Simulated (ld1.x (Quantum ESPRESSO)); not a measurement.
# Transferability test, TM potential for Pa (Z = 91)

```json
{
 "Element": "protactinium (Pa)",
 "Generator": "ld1.x (Quantum ESPRESSO) 7.5",
 "Type": "norm-conserving Troullier–Martins (Kleinman–Bylander form)",
 "Functional": "LDA (PZ)",
 "Relativity": "fully relativistic",
 "Frozen core": "[Xe] 4f14",
 "Valence charge": "23",
 "Reference configuration": "5d10 5f2 6s2 6p6 6d1 7s1.5 7p0 (charge +0.5)",
 "Partial waves": "6s (bound): rc 3.08 bohr; 5d (bound): rc 1.36 bohr; 5f (bound): rc 1.72 bohr; 6p (bound): rc 2.28 bohr",
 "Local potential": "the p channel",
 "Core correction": "a·sin(br)/r model core, default radius (core density twice the valence density)"
}
```

Open shells are filled in proportion to 2j + 1 (rel_dist='average').

Occupied shells without a wave of their own: 6d, 7s. They enter only through the test configuration that unscreens the potential, and ld1.x also counts them in the model core charge.

Energies are relative to the spin-unpolarised reference configuration 5d10 5f2 6s2 6p6 6d1 7s1.5 7p0; without spin polarisation the order of configurations can differ from experiment. The p channel is local and has no spin–orbit splitting in the pseudo-atom.

ld1.x takes every shell without a wave as core, so the model core holds the 6d, 7s electrons as well and exchange and correlation see them twice. This cancels in the reference configuration, but the file is broken for other ones, and its errors say nothing about a proper core correction.

| valence configuration | charge | ΔE all-electron (eV) | error AE − PS (meV) |
| --- | --- | --- | --- |
| 5d10 5f2 6s2 6p6 6d1 7s2 7p0 | 0 | -2.771 | +604 |
| 5d10 5f2 6s2 6p6 6d1 7s1 7p0 | +1 | 4.039 | -796 |
| 5d10 5f2 6s2 6p6 6d1 7s0 7p0 | +2 | 16.151 | -3188 |
| 5d10 5f2 6s2 6p6 6d1.5 7s1.5 7p0 | 0 | -1.848 | -467 |
| 5d10 5f2 6s1 6p6 6d1 7s2 7p0 | +1 | 47.829 | +932 |
| 5d10 5f2 6s2 6p6 6d2 7s1 7p0 | 0 | -0.889 | -1517 |
| 5d10 5f2 6s2 6p6 6d0 7s2 7p0 | +1 | 2.788 | +2032 |

Levels in the configuration 5d10 5f2 6s2 6p6 6d2 7s1 7p0:

| level | all-electron (eV) | pseudo (eV) |
| --- | --- | --- |
| 5d j=3/2 | -96.340 | -97.470 |
| 5d j=5/2 | -88.890 | -90.006 |
| 5f j=5/2 | -2.046 | -2.929 |
| 5f j=7/2 | -1.357 | -2.221 |
| 6s j=1/2 | -44.845 | -45.822 |
| 6p j=1/2 | -27.924 | -22.845 |
| 6p j=3/2 | -19.726 | -22.845 |
| 6d j=3/2 | -2.348 | -1.697 |
| 6d j=5/2 | -1.919 | -1.505 |
| 7s j=1/2 | -4.041 | -5.619 |

These tests converged, but a pseudo level misses the all-electron one widely, so the file describes the atom poorly there or has found another state: 5d10 5f2 6s2 6p6 6d1 7s2 7p0: 6p by 6.2 eV; 5d10 5f2 6s2 6p6 6d1 7s1 7p0: 6p by 5.6 eV; 5d10 5f2 6s2 6p6 6d1 7s0 7p0: 6p by 4.7 eV; 5d10 5f2 6s2 6p6 6d1.5 7s1.5 7p0: 6p by 5.6 eV; 5d10 5f2 6s1 6p6 6d1 7s2 7p0: 6p by 6.8 eV; 5d10 5f2 6s2 6p6 6d2 7s1 7p0: 6p by 5.1 eV; 5d10 5f2 6s2 6p6 6d0 7s2 7p0: 6p by 6.9 eV.

A Bessel basis up to 400 Ry misses an occupied level by 3.89 Ry, so cutoffs and ghosts were not judged. The potential misses its own reference levels by up to 5.9 eV, so it is not fit for use.

The calculation behind this took 3.9 s of wall time on one thread (processor not recorded).
